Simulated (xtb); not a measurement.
xtb input (GFN2-xTB):

```bash
xtb mol.xyz --gfn 2 --ohess tight --chrg 0 --uhf 1
```
mol.xyz:
```
4

Ta     0.01541395    -0.46306199     0.01841711
O     -0.01681494    -2.15171278     0.01812765
O      0.75885580     1.27903329    -0.00395315
O     -0.70531304     1.25090134     0.02495845
```

Output:

```
           -------------------------------------------------
          |                Calculation Setup                |
           -------------------------------------------------

           -------------------------------------------------
          |                 G F N 2 - x T B                 |
           -------------------------------------------------

        Reference                      10.1021/acs.jctc.8b01176
      * Hamiltonian:
        H0-scaling (s, p, d)           1.850000    2.230000    2.230000
        zeta-weighting                 0.500000
      * Dispersion:
        s8                             2.700000
        a1                             0.520000
        a2                             5.000000
        s9                             5.000000
      * Repulsion:
        kExp                           1.500000    1.000000
        rExp                           1.000000
      * Coulomb:
        alpha                          2.000000
        third order                    shell-resolved
        anisotropic                    true
        a3                             3.000000
        a5                             4.000000
        cn-shift                       1.200000
        cn-exp                         4.000000
        max-rad                        5.000000

          ...................................................
          :                      SETUP                      :
          :.................................................:
          :  # basis functions                  22          :
          :  # atomic orbitals                  21          :
          :  # shells                            9          :
          :  # electrons                        23          :
          :  max. iterations                   250          :
          :  Hamiltonian                  GFN2-xTB          :
          :  restarted?                      false          :
          :  GBSA solvation                  false          :
          :  PC potential                    false          :
          :  electronic temp.          300.0000000     K    :
          :  accuracy                    1.0000000          :
          :  -> integral cutoff          0.2500000E+02      :
          :  -> integral neglect         0.1000000E-07      :
          :  -> SCF convergence          0.1000000E-05 Eh   :
          :  -> wf. convergence          0.1000000E-03 e    :
          :  Broyden damping             0.4000000          :
          :  net charge                          0          :
          :  unpaired electrons                  1          :
          ...................................................

 iter      E             dE          RMSdq      gap      omega  full diag
   1    -13.6104626 -0.136105E+02  0.180E+01    0.94       0.0  T
   2    -13.9039415 -0.293479E+00  0.122E+01    2.10       1.0  T
   3    -14.0237311 -0.119790E+00  0.948E+00    2.35       1.0  T
   4    -14.0505822 -0.268511E-01  0.727E+00    2.24       1.0  T
   5    -13.8786851  0.171897E+00  0.116E+01    1.64       1.0  T
   6    -13.9738124 -0.951274E-01  0.683E+00    2.15       1.0  T
[...]
 q only:        4.452      -1.412     -10.048       0.042       0.045       5.597
  q+dip:        4.314      -1.309     -11.512       0.082       0.093       7.198
   full:        5.568      -1.579     -12.644       0.058       0.099       7.076

           -------------------------------------------------
          |                Geometry Summary                 |
           -------------------------------------------------

      molecular mass/u    :      228.9460904
   center of mass at/Å    :        0.1358038      -0.3495622       0.0131279
  moments of inertia/u·Å² :        0.1605594E+02   0.1401925E+03   0.1562484E+03
rotational constants/cm⁻¹ :        0.1049931E+01   0.1202464E+00   0.1078900E+00

 * 4 selected distances

     #   Z          #   Z                                           value/Å
     1  73 Ta       2   8 O                                       1.7111141
     1  73 Ta       3   8 O                                       1.8625352
     1  73 Ta       4   8 O                                       1.9062134 (max)
     3   8 O        4   8 O                                       1.3251130 (min)

 * 2 distinct bonds (by element types)

   Z      Z             #   av. dist./Å        max./Å        min./Å
   8 O    8 O           1     1.3251130     1.3251130     1.3251130
   8 O   73 Ta          3     1.8266209     1.9062134     1.7111141

           -------------------------------------------------
          |               Frequency Printout                |
           -------------------------------------------------
 projected vibrational frequencies (cm⁻¹)
eigval :       -0.00    -0.00    -0.00    -0.00     0.00     0.00
eigval :       23.04    94.41   349.60   432.50   756.02  1127.13
 reduced masses (amu)
   1: 16.16   2: 25.44   3:139.14   4:131.78   5: 54.59   6:131.15   7: 42.94   8: 43.33
   9: 39.93  10: 18.64  11: 27.37  12: 16.36
 IR intensities (km·mol⁻¹)
   1:  1.92   2:  1.44   3:  0.31   4:  0.36   5:  3.90   6:  0.63   7: 50.46   8: 46.50
   9: 36.22  10:  0.31  11: 17.29  12:660.80
 Raman intensities (Ä⁴*amu⁻¹)
   1:  0.00   2:  0.00   3:  0.00   4:  0.00   5:  0.00   6:  0.00   7:  0.00   8:  0.00
   9:  0.00  10:  0.00  11:  0.00  12:  0.00
 output can be read by thermo (or use thermo option).
 writing <g98.out> molden fake output.
 recommended (thermochemical) frequency scaling factor: 1.0
           -------------------------------------------------
          |             Thermodynamic Functions             |
           -------------------------------------------------

cs  symmetry found (for desy threshold:  0.10E+00) used in thermo

          ...................................................
Note: The following floating-point exceptions are signalling: IEEE_DENORMAL
normal termination of xtb
          :                      SETUP                      :
          :.................................................:
          :  # frequencies                           6      :
          :  # imaginary freq.                       0      :
          :  linear?                             false      :
          :  only rotor calc.                    false      :
          :  symmetry                               cs      :
          :  rotational number                       1      :
          :  scaling factor                  1.0000000      :
          :  rotor cutoff                   50.0000000 cm⁻¹ :
          :  imag. cutoff                  -20.0000000 cm⁻¹ :
          :.................................................:

    mode    ω/cm⁻¹     T·S(HO)/kcal·mol⁻¹    T·S(FR)/kcal·mol⁻¹   T·S(vib)
   ------------------------------------------------------------------------
       1     23.04    -1.89419 (  4.32%)    -1.28399 ( 95.68%)    -1.31032
       2     94.41    -1.06338 ( 92.71%)    -0.86775 (  7.29%)    -1.04911
   ------------------------------------------------------------------------

   temp. (K)  partition function   enthalpy   heat capacity  entropy
                                   cal/mol     cal/K/mol   cal/K/mol   J/K/mol
 298.15  VIB   37.5                 1501.871      6.878     10.235
         ROT  0.453E+05              888.752      2.981     24.287
         INT  0.170E+07             2390.623      9.859     34.521
         TR   0.335E+28             1481.254      4.968     42.168
         TOT                        3871.8773    14.8275    76.6892   320.8674

       T/K    H(0)-H(T)+PV         H(T)/Eh          T*S/Eh         G(T)/Eh
   ------------------------------------------------------------------------
    298.15    0.617023E-02    0.125097E-01    0.364375E-01   -0.239278E-01
   ------------------------------------------------------------------------

         :::::::::::::::::::::::::::::::::::::::::::::::::::::
         ::                  THERMODYNAMIC                  ::
         :::::::::::::::::::::::::::::::::::::::::::::::::::::
         :: total free energy         -14.063484030740 Eh   ::
         ::.................................................::
         :: total energy              -14.039556237524 Eh   ::
         :: zero point energy           0.006339468248 Eh   ::
         :: G(RRHO) w/o ZPVE           -0.030267261464 Eh   ::
         :: G(RRHO) contrib.           -0.023927793216 Eh   ::
         :::::::::::::::::::::::::::::::::::::::::::::::::::::

optimized geometry written to: xtbopt.xyz

           -------------------------------------------------
          | TOTAL ENERGY              -14.039556237524 Eh   |
          | TOTAL ENTHALPY            -14.027046540085 Eh   |
          | TOTAL FREE ENERGY         -14.063484030740 Eh   |
          | GRADIENT NORM               0.000019637757 Eh/α |
          | HOMO-LUMO GAP               2.053165617094 eV   |
           -------------------------------------------------

------------------------------------------------------------------------
------------------------------------------------------------------------
 total:
 SCF:
 ANC optimizer:
 analytical hessian:
```
